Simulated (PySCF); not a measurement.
Values are calculated unless marked as measured or tabulated.
C2H10ClGeSi2

C2H10ClGeSi2 is a small molecule (built as: Ge site whose three back bonds go to CH2SiH3, CH2SiH3, Cl), neutral, doublet. The structure, one conformer, was relaxed in the gas phase by PBE0-D3(BJ)/def2-SVP. No frequency run checks that it is a minimum.

SMILES: [SiH3][CH2][Ge]([Cl])[CH2][SiH3]

| atom | x (Å) | y (Å) | z (Å) |
| --- | --- | --- | --- |
| Ge1 | -0.857 | 1.318 | -0.628 |
| C2 | -0.318 | 0.036 | -2.016 |
| Si3 | 0.210 | -1.663 | -1.384 |
| C4 | 0.491 | 1.470 | 0.798 |
| Si5 | 0.216 | 0.357 | 2.301 |
| Cl6 | -2.670 | 0.478 | 0.277 |
| H7 | 0.512 | 0.490 | -2.583 |
| H8 | -1.167 | -0.079 | -2.709 |
| H9 | 1.435 | -1.528 | -0.537 |
| H10 | 0.537 | -2.555 | -2.540 |
| H11 | -0.878 | -2.286 | -0.576 |
| H12 | 1.465 | 1.244 | 0.330 |
| H13 | 0.527 | 2.516 | 1.142 |
| H14 | 1.435 | 0.416 | 3.169 |
| H15 | 0.000 | -1.061 | 1.889 |
| H16 | -0.953 | 0.833 | 3.093 |

EPR values by unrestricted B3LYP, IGLO-III on C Cl Si, def2-TZVP-core on Ge, pcH-1 on H (-core: s and p functions uncontracted, three tight s functions added).

(1) Predict g and the largest hyperfine couplings. Where does the spin sit?

(2) How do the isotropic couplings move with BHandHLYP?

Answers

(1) g = 2.0022, 2.0049, 2.0185. The spin sits on Ge1 (71 %, bonded to 2 C + 1 Cl) by Mulliken populations.
| atom | isotope | isotropic (MHz) | dipolar, principal values (MHz) |
| --- | --- | --- | --- |
| Ge1 | 73Ge | -267.5 | -56.0, 27.5, 28.5 |
| C4 | 13C | 48.9 | -10.1, -8.9, 19.0 |
| C2 | 13C | 43.7 | -9.1, -8.9, 18.0 |
| Cl6 | 35Cl | 19.6 | -20.3, -18.3, 38.6 |
| Si3 | 29Si | -30.4 | -9.1, 4.0, 5.1 |
| H10 | 1H | 24.5 | -1.3, -0.3, 1.6 |

(2) Ge1 -267.5 to -288.5 MHz, C4 48.9 to 51.5 MHz, C2 43.7 to 46.1 MHz, Cl6 19.6 to 22.2 MHz.

Hyperfine couplings lack scalar relativity, which matters from Cu on.

Run times: of two timed runs behind this (inputs of 16 atoms), the shorter took 4.6 min of wall time and the longer 5 min, on one thread of Arm Neoverse V2. The hosts were shared with other jobs, which can slow a run.
